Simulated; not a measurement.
Reactions of `C[Si](F)(Cl)C#N`.

Gas-phase electronic energies from the program, PBE0-D4/def2-TZVP geometries. CCSD(T)/CBS is the MP2 limit (def2-TZVPP, def2-QZVPP) plus CCSD(T) − MP2 in def2-TZVPP, frozen cores. This one scheme is used for every species. Functionals use def2-TZVPP. For Br outer-core shells are correlated without core-valence functions, which leaves a few kJ/mol of doubt a bond. Scalar relativity is left out up to krypton. One conformer a species, not always the lowest.

| reaction | r2SCAN-D4 (kJ/mol) | ωB97X-V (kJ/mol) |
| --- | --- | --- |
| `C[Si](F)(Cl)C#N` + `[F][Al]([Cl])[Br]` → `C[Si](Cl)(Cl)C#N` + `[F][Al]([F])[Br]` | 27 | 27 |
| `C[Si](F)(Cl)C#N` + H–F → `C[Si](F)(F)Cl` + `C#N` | -123 | -122 |
| `C[Si](F)(Cl)C#N` + `FC(F)F` → `N#CC(F)(F)F` + `C[SiH](F)Cl` | 100 | 100 |
| `C[Si](F)(Cl)C#N` + `BC1C=N1` → `BC1(C)C=N1` + `N#C[SiH](F)Cl` | 61 | 57 |
| `C[Si](F)(Cl)C#N` + `[OH][AlH2]` → `C[Si](F)(Cl)[O][AlH2]` + `C#N` | -106 | -108 |
| `C[Si](F)(Cl)C#N` + `NB(O)F` → `C[Si](F)(F)Cl` + `N#CB(N)O` | -48 | -46 |
| `C[Si](F)(Cl)C#N` + `CCS[SiH2]C` → `C[Si](C)(F)C#N` + `CCS[SiH2]Cl` | -11 | -12 |

Problem. Give the CCSD(T)/CBS values in the same order. (Estimate.)

Solution. The calculation gave: 24, -118, 106, 56, -109, -46, -11 kJ/mol.

Largest T1 diagnostic: 0.014, for `C#N`.

Wall-clock times of runs on species here: PBE0-D4/def2-TZVP vibrational analysis (17 runs), 1.2 s to 3.7 min each. They ran on 2 to 4 threads of various AMD EPYC, Arm Neoverse and Intel Xeon processors (where recorded), plus one NVIDIA H100 GPU for 2 of the runs. Some shared hosts and GPUs; development build.
